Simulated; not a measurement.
The bohrium ion Bh3+, 104 electrons, occupied as [Rn] 5f14 6d3 7f1 (not the ground configuration). Method: scalar-relativistic Kohn-Sham, PBE, spin-unpolarised, spherical densities, finite nucleus; Fermi nuclear charge, rms radius 5.97 fm (estimated from 0.836 A^(1/3) + 0.57 fm); computed with a radial shooting solver on a logarithmic mesh with Libxc functionals.

Unscreened Slater integrals over Kohn-Sham orbitals (hartree).

F0(7f,7f): 0.12541
F2(7f,7f): 0.065417
F4(7f,7f): 0.045528
F6(7f,7f): 0.034976
F0(7f,6d): 0.17294
F2(7f,6d): 0.038266
F4(7f,6d): 0.020090
G1(7f,6d): 0.030268
G3(7f,6d): 0.019656
G5(7f,6d): 0.014308
F0(7f,5f): 0.17989
F2(7f,5f): 0.015495
F4(7f,5f): 0.0057946
F6(7f,5f): 0.0034880
G0(7f,5f): 0.0034636
G2(7f,5f): 0.0040263
G4(7f,5f): 0.0032153
G6(7f,5f): 0.0025550
F0(7f,6p): 0.17678
F2(7f,6p): 0.026953
G2(7f,6p): 0.0092113
G4(7f,6p): 0.0066776
F0(6d,6d): 0.49399
F2(6d,6d): 0.26749
F4(6d,6d): 0.18042
F0(6d,5f): 0.61033
F2(6d,5f): 0.18825
F4(6d,5f): 0.095492
G1(6d,5f): 0.073764
G3(6d,5f): 0.063418
G5(6d,5f): 0.050296
F0(6d,6p): 0.56247
F2(6d,6p): 0.27882
G1(6d,6p): 0.31211
G3(6d,6p): 0.19734
F0(5f,5f): 1.0948
F2(5f,5f): 0.55377
F4(5f,5f): 0.36676
F6(5f,5f): 0.27148
F0(5f,6p): 0.79967
F2(5f,6p): 0.33059
G2(5f,6p): 0.17584
G4(5f,6p): 0.13667
F0(6p,6p): 0.68728
F2(6p,6p): 0.37792

Derived for the open shells (J is the average intra-shell exchange parameter used in DFT+U). 6d: Racah B = F2/49 - 5 F4/441 = 0.003414 hartree, C = 35 F4/441 = 0.01432 hartree, C/B = 4.19, F4/F2 = 0.674, J = (F2 + F4)/14 = 0.03199 hartree. 7f: F4/F2 = 0.696, F6/F2 = 0.535, J = (286 F2 + 195 F4 + 250 F6)/6435 = 0.005646 hartree.

The run behind this took 0.22 s of wall time on one thread (processor not recorded).
